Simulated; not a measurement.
Harmonic frequencies (cm⁻¹) at PBE0-D4/def2-TZVP from the program: 42, 104, 149, 204, 283, 386, 471, 492, 579, 628, 649, 687, 731, 762, 886, 889, 939, 1073, 1274, 1359, 1452, 1453, 1627, 2174, 2193, 3054, 3139, 3142, 3598, 3705.

Each molecule was computed in one conformer, which needn't be the lowest.

Question: Which molecule is it?
A. `C[SiH](N)BCl`
B. `BN(C)[SiH2]Cl`
C. `C[SiH2]B(N)Cl`
D. `C[SiH2]NBCl`

Answer: C.

Wall times of runs on species here: PBE0-D4/def2-TZVP vibrational analysis (4 runs), 99 s to 3.1 min each. They ran on 4 threads of various Arm Neoverse and Intel Xeon processors. Shared hosts; development build.
